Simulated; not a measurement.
Results at the PBE0-D4/def2-TZVP geometry: HOMO energy (PBE0/def2-TZVPP) -8.39 eV; LUMO energy (ωB97M-V/def2-TZVPP) 2.46 eV; LUMO energy (PBE/def2-TZVPP) 0.03 eV.

Each molecule was computed in one conformer, which needn't be the lowest.

**Question.** Which molecule gave them?
A. `NPS[SiH3]`
B. `OC(O)CF`
C. `C[Se]B1CO1`
D. `COCSC`

**Answer.** B. The others give `NPS[SiH3]`: -7.12, 1.52, -1.06; `C[Se]B1CO1`: -7.13, 1.71, -0.91; `COCSC`: -6.56, 2.74, 0.01.

Wall-clock times of runs on species here: PBE0-D4/def2-TZVP vibrational analysis (2 runs), 2.7 to 3.2 min each. They ran on 2 to 4 threads of Arm Neoverse V1 or Intel Xeon Platinum 8375C. Shared hosts; development build.
